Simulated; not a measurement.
Species: the antimony ion Sb3+. Configuration: [Ar] 3d10 4s2 4p5 4d10 5s2 6s1 (not the ground configuration).

Calculated with a radial shooting solver on a logarithmic mesh with Libxc functionals: Dirac Kohn-Sham, BLYP, spin-unpolarised, spherical densities, point nucleus; open shells fill j = l - 1/2 first.

Energy parts (eV):
total: -176276.163
kinetic: 186039.936
electron-nucleus: -425999.862
Hartree: 68299.938
exchange-correlation: -4616.175

Orbitals (lengths in bohr, moments of r in powers of bohr; <r^-3> diverges for s and p1/2):
| orbital | occ. | eigenvalue (eV) | <r^-3> | <1/r> | <r^2> | <r> | small-component weight |
|---|---|---|---|---|---|---|---|
| 1s1/2 | 2 | -30337.50 | - | 54.33 | 0.001094 | 0.02842 | 3.52e-02 |
| 2s1/2 | 2 | -4653.957 | - | 12.63 | 0.01767 | 0.1222 | 7.47e-03 |
| 2p1/2 | 2 | -4357.456 | - | 12.61 | 0.01310 | 0.1032 | 7.49e-03 |
| 2p3/2 | 4 | -4105.449 | 4599 | 11.70 | 0.01440 | 0.1087 | 7.14e-03 |
| 3s1/2 | 2 | -948.6374 | - | 4.477 | 0.1248 | 0.3302 | 2.18e-03 |
| 3p1/2 | 2 | -827.3982 | - | 4.386 | 0.1196 | 0.3208 | 2.12e-03 |
| 3p3/2 | 4 | -780.8861 | 866.0 | 4.164 | 0.1280 | 0.3321 | 2.02e-03 |
| 3d3/2 | 4 | -566.6528 | 137.0 | 4.014 | 0.1091 | 0.3032 | 1.91e-03 |
| 3d5/2 | 6 | -556.9820 | 127.4 | 3.957 | 0.1115 | 0.3068 | 1.88e-03 |
| 4s1/2 | 2 | -191.6532 | - | 1.786 | 0.6963 | 0.7849 | 6.10e-04 |
| 4p1/2 | 2 | -150.3235 | - | 1.675 | 0.7728 | 0.8234 | 5.51e-04 |
| 4p3/2 | 3 | -141.4823 | 164.8 | 1.604 | 0.8258 | 0.8512 | 5.22e-04 |
| 4d3/2 | 4 | -75.4886 | 19.46 | 1.351 | 1.129 | 0.9827 | 3.88e-04 |
| 4d5/2 | 6 | -74.1437 | 17.95 | 1.334 | 1.154 | 0.9938 | 3.81e-04 |
| 5s1/2 | 2 | -45.3012 | - | 0.6817 | 4.141 | 1.923 | 1.25e-04 |
| 5p1/2 | 0 | -35.0455 | - | 0.5989 | 5.289 | 2.170 | 9.96e-05 |
| 5p3/2 | 0 | -33.8071 | 23.22 | 0.5790 | 5.611 | 2.235 | 9.47e-05 |
| 5d3/2 | 0 | -20.1051 | 2.075 | 0.4251 | 10.28 | 3.018 | 5.60e-05 |
| 5d5/2 | 0 | -19.9619 | 1.936 | 0.4219 | 10.43 | 3.041 | 5.54e-05 |
| 6s1/2 | 1 | -18.3707 | - | 0.3245 | 17.97 | 4.021 | 3.92e-05 |

The highest occupied level is 6s1/2 at -18.371 eV. The configuration is held as typed, so some empty levels lie below it. Summed over all electrons, <r^2> = 45.34 bohr^2, which gives a Langevin (diamagnetic) susceptibility term of -35.9 x 10^-6 cm^3/mol.

The calculation behind this needed 0.16 s of wall time on one thread (processor not recorded).
